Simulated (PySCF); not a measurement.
An unknown is described by computed data only.

Formula: C2F6S.

* Valence photoelectron: vertical ionisation energy: 11.13 eV [ΔSCF PBE0/def2-SVPD]
* Polarisability: 51.0 au [PBE0/def2-SVPD]
* Rotational structure: rotational constants A, B, C: 2.555, 0.978, 0.934 GHz [PBE0-D3(BJ)/def2-SVP]
* 13C NMR: chemical shifts (computed TMS as zero) by class: 135.3 (2 C) ppm [GIAO PBE0/pcSseg-1]
* UV, strongest line: among the 10 lowest singlet transitions: S10 at 9.76 eV (127 nm, f = 0.139) [TDDFT PBE0/def2-SVPD]
* Triplet: lowest triplet excitation (Tamm–Dancoff): 5.17 eV [TDA PBE0/def2-SVPD]
* NMR, other nuclei: isotropic shieldings of nuclei other than C and H, by class: 222 (6 F), 287 (1 S) ppm [GIAO PBE0/pcSseg-1]
* Dipole: 0.63 D [PBE0/def2-SVPD]

The electronic properties come from PySCF, for the isolated species, density fitting. Levels stand in brackets. Geometry: PBE0-D3(BJ)/def2-SVP; no solvent, vibrations or thermal averaging. NMR classes are plain means over equivalent atoms (diastereotopic ones count apart unless rotation or inversion swaps them), as if these changed places fast.

Q: What is the compound? Reason from the data.

A: Numbering: `[F:1][C:2]([F:3])([F:4])[S:5][C:6]([F:7])([F:8])[F:9]`. Its formula, C2F6S, gives 0 degrees of unsaturation, so no ring and no π bond. 2 carbons fall into 1 class: CF3 carbon [C2/C6] (135.3 ppm, 2 C). The other shieldings belong to: 222 ppm, fluorine of a CF3 group [F1/F3/F4/F7/F8/F9]; 287 ppm, sulfide sulfur [S5]. The first electron is taken from the HOMO, whose largest Löwdin shares are 0.74 on the sulfide sulfur and 0.06 on each of 2 atoms of one kind (CF3 carbon). The optimised geometry has point group C2 and is an asymmetric top. Structure: `FC(F)(F)SC(F)(F)F`. The assignments are read from this structure; whether some other isomer fits the data as well wasn't checked.

The values belong to the conformer `[F:1][C:2]([F:3])([F:4])[S:5][C:6]([F:7])([F:8])[F:9]`: F1–C2–S5–C6 53°, C2–S5–C6–F7 -69°.

Wall time of the runs with 9 atoms in the input: PBE0/pcSseg-1 NMR shielding, 15 s; PBE0-D3(BJ)/def2-SVP geometry optimisation, 50 s; TDDFT PBE0/def2-SVPD, 64 s. They ran on one thread of Arm Neoverse V1. This isn't a like-for-like benchmark. The hosts were shared with other jobs, which can slow a run.
